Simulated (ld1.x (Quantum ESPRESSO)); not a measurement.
Plane-wave convergence, TM potential for astatine (At)

- Element: astatine
- Generator: ld1.x (Quantum ESPRESSO) 7.5
- Type: norm-conserving Troullier–Martins (Kleinman–Bylander form)
- Functional: PBE
- Relativity: scalar-relativistic
- Frozen core: [Xe] 4f14
- Valence charge: 17
- Reference configuration: 5d10 6s2 6p5
- Partial waves: 6s (bound): rc 1.60 bohr; 6p (bound): rc 1.90 bohr; 5d (bound): rc 1.75 bohr
- Local potential: all-electron potential smoothed inside 1.45 bohr (lloc = -1)
- Core correction: none

The pseudo-atom Hamiltonian at the reference potential is diagonalised in spherical Bessel functions j_l(qr) that vanish at 20 bohr, with q² up to the cutoff. All-electron valence levels (Ry): 6s -1.4240, 6p -0.4900, 5d -2.9123.

Q: How do the lowest levels (Ry) of each channel move with the cutoff, and are there ghosts?

A:

| cutoff (Ry) | s #1 | s #2 | p #1 | p #2 | d #1 | d #2 | f #1 | f #2 | Σ f·Δε (mRy) |
| --- | --- | --- | --- | --- | --- | --- | --- | --- | --- |
| 8 | -1.4027 | -0.6951 | -0.4741 | 0.0258 | -0.4401 | 0.0663 | 0.1138 | 0.2365 | 24844.3 |
| 18 | -7.0941 | -1.3974 | -0.4927 | 0.0255 | -1.8116 | 0.0609 | 0.1138 | 0.2363 | 11073.0 |
| 35 | -10.5421 | -1.4216 | -2.4062 | -0.4895 | -2.7617 | 0.0581 | 0.1138 | 0.2363 | 1513.4 |
| 55 | -10.9229 | -1.4230 | -2.8589 | -0.4898 | -2.9089 | 0.0575 | 0.1138 | 0.2362 | 37.1 |
| 90 | -10.9412 | -1.4238 | -2.9120 | -0.4900 | -2.9121 | 0.0575 | 0.1138 | 0.2362 | 2.2 |
| 140 | -10.9426 | -1.4239 | -2.9133 | -0.4900 | -2.9123 | 0.0575 | 0.1138 | 0.2362 | 0.2 |
| 400 | -10.9427 | -1.4240 | -2.9133 | -0.4900 | -2.9123 | 0.0575 | 0.1138 | 0.2362 | 0.0 |

Result: ghost states, extra bound levels that the all-electron valence spectrum of the same l lacks: s at -148.9 eV, p at -39.6 eV (a true bound ghost makes a file unfit for plane-wave use); 10 mRy is reached at 70 Ry and 1 mRy at 110 Ry.

Run time: the run behind this took 1.9 s (wall time) on one thread (processor not recorded).
